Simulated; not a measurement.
Values are calculated unless marked as measured or tabulated.
All-electron atom: Cn in [Rn] 5f14 6d10 7s2 (a chosen configuration; the ground configuration is not known). Level of theory: scalar-relativistic Kohn-Sham, PBE, spin-polarised, spherical densities, point nucleus (a radial shooting solver on a logarithmic mesh with Libxc functionals).

Normalised radial functions P(r) = r R(r), r in bohr:

```
   r/bohr * 7s (the largest magnitude, 0.722, reaches the edge; | marks zero)
 0.001814                             | *
 0.002478                             |  *
 0.003359                             |  *
 0.004588                             | *
 0.006268                             | *
 0.008564                             |*
   0.0117                            *|
  0.01586                           * |
  0.02166                          *  |
  0.02959                          *  |
  0.04043                            *|
  0.05523                             |  *
  0.07546                             |    *
   0.1023                             | *
   0.1397                         *   |
   0.1909                       *     |
   0.2607                             | *
   0.3562                             |        *
   0.4866                             | *
   0.6595                 *           |
    0.901                   *         |
    1.231                             |       *
    1.682                             |                        *
    2.297                             |                          *
    3.139                             |                  *
    4.254                             |        *
    5.811                             |  *
    7.939                             |*
```

7s: eigenvalue -9.443 eV, 6 radial nodes at r = 0.00997, 0.0442, 0.116, 0.250, 0.507, 1.09 bohr, <r> = 2.44 bohr, 90 % of the charge inside 3.60 bohr.

Timing: the run behind this took 0.43 s of wall time on one thread (processor not recorded).
